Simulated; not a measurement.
Task: The lawrencium ion Lr84+, configuration [Ar] 3d1. Method: scalar-relativistic Kohn-Sham, PBE, spin-unpolarised, spherical densities, point nucleus; computed with a radial shooting solver on a logarithmic mesh with Libxc functionals. Some entries of the table are withheld. Estimate them.

orbital  occ.  eigenvalue (hartree)  r(max) (bohr)
1s          2             -5959.134       0.006451
2s          2             -1389.857        0.03990
2p          6             -1155.825            (1)
3s          2             -539.6826         0.1112
3p          6             -473.6352            (2)
3d          1             -434.4196        0.09365

Result: 
(1) 2p r(max) (bohr): 0.03551
(2) 3p r(max) (bohr): 0.1158

Run time: the run behind this took 0.07 s of wall time on one thread (processor not recorded).
